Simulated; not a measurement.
All-electron atom: Bh2+ in [Rn] 5f14 6d4 7s1 (the NIST ground configuration). Calculated with a radial shooting solver on a logarithmic mesh with Libxc functionals: scalar-relativistic Kohn-Sham, TASK exchange with Perdew-Wang LDA correlation, spin-unpolarised, spherical densities, finite nucleus; meta-GGA in the generalised Kohn-Sham scheme; Fermi nuclear charge, rms radius 5.97 fm (estimated from 0.836 A^(1/3) + 0.57 fm).

Unscreened Slater integrals over Kohn-Sham orbitals (eV).

F0(6d,6d): 12.726
F2(6d,6d): 6.7429
F4(6d,6d): 4.4970
F0(6d,7s): 10.766
G2(6d,7s): 3.9188
F0(6d,5f): 15.951
F2(6d,5f): 4.7376
F4(6d,5f): 2.3727
G1(6d,5f): 1.8424
G3(6d,5f): 1.5743
G5(6d,5f): 1.2450
F0(6d,6p): 14.713
F2(6d,6p): 7.0973
G1(6d,6p): 7.9242
G3(6d,6p): 4.9633
F0(7s,7s): 9.7196
F0(7s,5f): 12.375
G3(7s,5f): 0.64340
F0(7s,6p): 11.707
G1(7s,6p): 1.4437
F0(5f,5f): 29.751
F2(5f,5f): 15.018
F4(5f,5f): 9.9422
F6(5f,5f): 7.3585
F0(5f,6p): 21.575
F2(5f,6p): 8.8399
G2(5f,6p): 4.6777
G4(5f,6p): 3.6326
F0(6p,6p): 18.462
F2(6p,6p): 10.063

Derived for the open shells (J is the average intra-shell exchange parameter used in DFT+U). 6d: Racah B = F2/49 - 5 F4/441 = 0.08662 eV, C = 35 F4/441 = 0.3569 eV, C/B = 4.12, F4/F2 = 0.667, J = (F2 + F4)/14 = 0.8028 eV.

Timing: the run behind this took 0.27 s (wall time) on one thread (processor not recorded).
